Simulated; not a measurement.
Reaction (ligand exchange at the Si–C bond): `COC[SiH2]F` + NH₃ → `N[SiH2]F` + dimethyl ether

Computed with an electronic-structure code on PBE0-D4/def2-TZVP structures; ΔE is electronic, products minus reactants. CCSD(T)/CBS is the MP2 limit (def2-TZVPP, def2-QZVPP) plus CCSD(T) − MP2 in def2-TZVPP, frozen cores. This one scheme is used for every species. Each species was taken in one conformer, which may not be the lowest.

| species | SCS-MP2/def2-QZVPP energy (Eh) |
| --- | --- |
| `COC[SiH2]F` | -544.26563 |
| NH₃ | -56.47914 |
| `N[SiH2]F` | -445.99723 |
| `COC` | -154.78434 |

Work out ΔE.

ΔE = (-445.99723) + (-154.78434) − (-544.26563) − (-56.47914) = -0.03680 Eh = -96.6 kJ/mol. CCSD(T)/CBS gives -91.3 kJ/mol.

Largest T1 diagnostic among the species: 0.011.

In def2-TZVPP, CCSD(T) changes the Hartree–Fock value by +16.4 kJ/mol (the triples alone add +2.4 kJ/mol) and MP2 changes it by +12.8 kJ/mol. The D4 term adds +5.5 kJ/mol with B3LYP and +3.3 kJ/mol with PBE0; it sums over pairs of atoms, weighted by their polarisabilities, and B3LYP, whose exchange is more repulsive, gets the larger term. From PBE to PBE0 (25 % exact exchange), in def2-TZVPP and without D4, ΔE moves by −4.7 kJ/mol.

B3LYP here is the variant with VWN-RPA as its local correlation; programs differ in this.

Wall-clock times of runs on species here (4 to 12 atoms): PBE0-D4/def2-TZVPP single point (4 runs), 0.46 to 1.9 s each; PBE0-D4/def2-TZVP vibrational analysis (3 runs), 7.5 to 43 s each. They ran on 2 to 4 threads of various AMD EPYC, Arm Neoverse and Intel Xeon processors (where recorded). Some hosts were shared, and the program was a development build.
